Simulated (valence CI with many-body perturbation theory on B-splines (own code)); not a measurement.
# Level structure of Lr XCI

Level of theory: valence CI with perturbative core correlation (CI+MBPT): three valence electrons over a frozen Dirac-Fock core [Ne], radial functions for each j: 11 s, 11 p, 9 d, 7 f, 5 g, 2 h, 1 i, with the one-electron correlation potential Σ1 (screened to all orders), the two-electron term Σ2, the three-electron term Σ3, Breit, model QED; selected single and double excitations, second order for the rest (own B-spline code, finite nucleus).

No measured spectrum was set against this ion. As an estimate, large intervals hold to a few tenths of a per cent, small ones and those within an open d or f shell to about a per cent.

Levels 46 to 70 of 70, with energies above the lowest level, (3s^2 3p1/2) J=1/2. "Leading %" is the weight of the configuration and term that name the level; weights of strongly mixed levels are sums over their largest components and can fall short. In the jj column 3d3/2^4 stands for four electrons in 3d with j = 3/2. Lifetimes count E1, E2, E3, M1 and M2 decay at the calculated energies, and are blank where another channel may lead or the interval is too uncertain; long ones can be off by a factor of two.

| No. | Configuration | Term | J | E (Ry) | Leading % | Second component | g | Lifetime | Leading jj |
| --- | --- | --- | --- | --- | --- | --- | --- | --- | --- |
| 46 | 3s3p3d | ²D° | 3/2 | 352.10 | 45 | 34 % 3s3p3d ²P° | 1.118 | 117 fs | 3s 3p3/2 3d5/2 (99 %) |
| 47 | 3s3d² | ⁴P | 1/2 | 353.50 | 37 | 26 % 3s3d² ²S | 1.986 | 7.13 fs | 3s 3d3/2^2 (71 %) |
| 48 | 3s3p3d | ²F° | 7/2 | 353.87 | 70 | 18 % 3s3p3d ⁴D° | 1.178 | 14.7 fs | 3s 3p3/2 3d5/2 (100 %) |
| 49 | 3s3p3d | ²P° | 1/2 | 354.63 | 82 | 9 % 3s3p3d ⁴D° | 0.747 | 262 fs | 3s 3p3/2 3d5/2 (99 %) |
| 50 | 3s3p3d | ²P° | 3/2 | 355.95 | 72 | 10 % 3s3p3d ⁴P° | 1.283 | 14.4 fs | 3s 3p3/2 3d5/2 (100 %) |
| 51 | 3s3p3d | ²D° | 5/2 | 356.13 | 61 | 22 % 3s3p3d ²F° | 1.107 | 15.1 fs | 3s 3p3/2 3d5/2 (99 %) |
| 52 | 3p3d² | ⁴G° | 5/2 | 366.95 | 50 | 37 % 3p3d² ²F° | 0.733 | 78.6 fs | 3p1/2 3d3/2^2 (100 %) |
| 53 | 3p²3d | ⁴D | 7/2 | 372.02 | 48 | 27 % 3p²3d ⁴F | 1.278 | 26.4 fs | 3p1/2 3p3/2 3d5/2 (92 %) |
| 54 | 3p3d² | ²P° | 1/2 | 372.14 | 50 | 36 % 3p3d² ⁴D° | 0.623 | 23.5 fs | 3p1/2 3d3/2^2 (100 %) |
| 55 | 3p3d² | ²D° | 3/2 | 372.29 | 43 | 32 % 3p3d² ⁴F° | 0.786 | 12.0 fs | 3p1/2 3d3/2^2 (100 %) |
| 56 | 3p²3d | ²G | 9/2 | 372.42 | 54 | 27 % 3p²3d ⁴F | 1.151 | 69.4 fs | 3p1/2 3p3/2 3d5/2 (81 %) |
| 57 | 3p²3d | ²P | 3/2 | 373.25 | 50 | 18 % 3p²3d ⁴P | 1.301 | 32.3 fs | 3p1/2 3p3/2 3d5/2 (90 %) |
| 58 | 3p²3d | ²D | 5/2 | 373.45 | 38 | 14 % 3p²3d ²F | 1.107 | 52.0 fs | 3p1/2 3p3/2 3d5/2 (80 %) |
| 59 | 3s3d² | ⁴F | 7/2 | 374.22 | 37 | 28 % 3p²3d ²F | 1.161 | 43.2 fs | 3p1/2 3p3/2 3d5/2 (50 %) |
| 60 | 3p²3d | ⁴P | 5/2 | 375.08 | 42 | 28 % 3p²3d ²F | 1.257 | 24.0 fs | 3p1/2 3p3/2 3d5/2 (88 %) |
| 61 | 3s3d² | ⁴F | 5/2 | 375.94 | 56 | 17 % 3s3d² ⁴P | 1.109 | 20.0 fs | 3s 3d3/2 3d5/2 (94 %) |
| 62 | 3p²3d | ²P | 1/2 | 375.95 | 36 | 30 % 3p²3d ²S | 1.240 | 101 fs | 3p1/2 3p3/2 3d5/2 (70 %) |
| 63 | 3p²3d | ²D | 3/2 | 376.64 | 42 | 15 % 3p²3d ⁴D | 1.021 | 24.0 fs | 3p1/2 3p3/2 3d5/2 (79 %) |
| 64 | 3s3d² | ⁴P | 3/2 | 376.73 | 73 | 11 % 3s3d² ²D | 1.432 | 24.7 fs | 3s 3d3/2 3d5/2 (96 %) |
| 65 | 3s3d² | ⁴F | 7/2 | 376.82 | 38 | 27 % 3s3d² ²G | 1.083 | 18.8 fs | 3s 3d3/2 3d5/2 (64 %) |
| 66 | 3s3d² | ²G | 9/2 | 378.28 | 60 | 21 % 3s3d² ⁴F | 1.145 | 13.1 fs | 3s 3d3/2 3d5/2 (81 %) |
| 67 | 3s3d² | ²G | 7/2 | 379.07 | 52 | 21 % 3s3d² ²F | 0.995 | 13.7 fs | 3s 3d3/2 3d5/2 (78 %) |
| 68 | 3s3d² | ²F | 5/2 | 379.12 | 39 | 25 % 3s3d² ⁴P | 1.127 | 11.6 fs | 3s 3d3/2 3d5/2 (74 %) |
| 69 | 3s3d² | ²P | 3/2 | 380.04 | 35 | 18 % 3s3d² ²D | 1.079 | 11.5 fs | 3s 3d3/2 3d5/2 (72 %) |
| 70 | 3s3d² | ²P | 1/2 | 381.00 | 46 | 24 % 3s3d² ⁴P | 1.251 | 10.8 fs | 3s 3d3/2 3d5/2 (70 %) |

Where two levels of one J and parity lie close, their mixing, g and order are uncertain.

The calculation behind this took 1.7 min (wall time) on one thread of Arm Neoverse V1. The host was shared with other jobs, which can slow a run.
